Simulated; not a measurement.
Values are calculated unless marked as measured or tabulated.
Pa LIII, 39 electrons, occupied as [Kr] 4d3.

Level of theory: scalar-relativistic Kohn-Sham, r2SCAN, spin-polarised, spherical densities, finite nucleus; open shells are filled with parallel spins first (spin-orbit coupling, left out, can overturn this in heavy ions); meta-GGA in the generalised Kohn-Sham scheme; Fermi nuclear charge, rms radius 5.6995 fm (a radial shooting solver on a logarithmic mesh with Libxc functionals).

Energy parts (eV):
total: -685666.35
kinetic: 810761.62
electron-nucleus: -1620106.73
Hartree: 133247.09
exchange-correlation: -9568.33

Orbitals (lengths in bohr, moments of r in powers of bohr; r(90%) holds 90 % of the orbital's charge):
orbital  occ.  eigenvalue (eV)       <r^4>  r(90%)      <r>
1s up       1        -115753.3   2.079e-07  0.0257  0.01388
1s down     1        -115753.3   2.079e-07  0.0257  0.01388
2s up       1        -23812.08  0.00002850  0.0909  0.05822
2s down     1        -23805.22  0.00002850  0.0909  0.05822
2p up       3        -20318.74  0.00002563  0.0884  0.05408
2p down     3        -20313.01  0.00002562  0.0884  0.05407
3s up       1        -7955.359   0.0009547   0.218   0.1485
3s down     1        -7953.547   0.0009527   0.218   0.1485
3p up       3        -6971.930    0.001107   0.227   0.1519
3p down     3        -6969.548    0.001104   0.226   0.1518
3d up       5        -6126.667   0.0008309   0.212   0.1376
3d down     5        -6121.633   0.0008293   0.212   0.1376
4s up       1        -3685.487     0.01414   0.424   0.2996
4s down     1        -3669.440     0.01418   0.424   0.2998
4p up       3        -3324.370     0.01729   0.447   0.3132
4p down     3        -3308.624     0.01736   0.447   0.3135
4d up       3        -2985.675     0.01774   0.452   0.3110
4d down     0        -2969.705     0.01780   0.452   0.3111
5s up       0        -2092.190      0.1151   0.711   0.5120
5s down     0        -2079.677      0.1158   0.712   0.5122
5p up       0        -1927.785      0.1416   0.749   0.5376
5p down     0        -1914.643      0.1431   0.752   0.5383

The highest occupied level is 4d up at -2985.7 eV. The electron density at the nucleus is 6.297e+06 e/bohr^3 (large components only). For comparison, the ionisation energy in NIST's Atomic Spectra Database is 3040 eV (theoretical). In exact Kohn-Sham theory the highest level is minus the ionisation energy, but local and semilocal functionals leave it too shallow, through self-interaction and a potential that decays too fast; potentials with the right tail come closer. Spin moment in Bohr magnetons: 3. The spin density at the nucleus is -70.9 e/bohr^3 (1s -6.0, 2s -147.7, 3s 46.8, 4s 35.9). Summed over all electrons, <r^2> = 1.661 bohr^2, which gives a Langevin (diamagnetic) susceptibility term of -1.32 x 10^-6 cm^3/mol. The density falls to 0.001 e/bohr^3 at r = 0.85 bohr.

Cost: the calculation behind this took 0.35 s on one thread (processor not recorded).
